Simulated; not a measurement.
Values are calculated unless marked as measured or tabulated.
Ionisation of Lr, [Rn] 5f14 7s2 7p1, to Lr+, [Rn] 5f14 7s2, under several functionals. Scalar-relativistic Kohn-Sham, spin-unpolarised, spherical densities, finite nucleus; a radial shooting solver on a logarithmic mesh with Libxc functionals.

| functional | E(Lr) (hartree) | Exc (hartree) | IE (eV) | -e(HOMO) (eV) | <r> HOMO (bohr) | IE error (eV) |
|---|---|---|---|---|---|---|
| exchange-only B88 | -37487.6997 | -577.5218 | 3.355 | 1.414 | 5.536 | -1.605 |
| exchange-only PBE | -37485.3540 | -575.1967 | 3.408 | 1.447 | 5.636 | -1.552 |
| BP86 | -37495.2998 | -585.1878 | 3.993 | 2.021 | 5.166 | -0.967 |
| OLYP | -37503.4481 | -593.7898 | 3.654 | 1.671 | 5.410 | -1.306 |
| BLYP | -37493.4157 | -583.2829 | 3.772 | 1.760 | 5.292 | -1.188 |
| r2SCAN | -37496.5645 | -581.9306 | 3.764 | 1.891 | 5.078 | -1.196 |
| LDA (Slater exchange, VWN5 correlation) | -37474.2185 | -564.3587 | 3.990 | 1.995 | 5.175 | -0.970 |
| XLYP | -37495.0697 | -584.9191 | 3.804 | 1.781 | 5.324 | -1.156 |

NIST Atomic Spectra Database: 4.96 eV (measured). Closest: BP86. The Delta-SCF values span 0.64 eV, the total energies 29.23 hartree. The highest occupied level is 7p. Spin polarisation and multiplet splitting are left out, so open shells lie too high by an amount that depends on their filling. Spin-orbit splitting is averaged out at the scalar-relativistic level.

Beside tabulated values, note that spin-unpolarised runs miss the spin-polarisation part of the exchange energy of open shells, and scalar-relativistic runs lack spin-orbit coupling.

Timing: 16 timed runs behind this took 0.22 to 0.26 s of wall time each (median 0.24 s), on one thread of Arm Neoverse N1. The hosts were shared, so the times are rough.
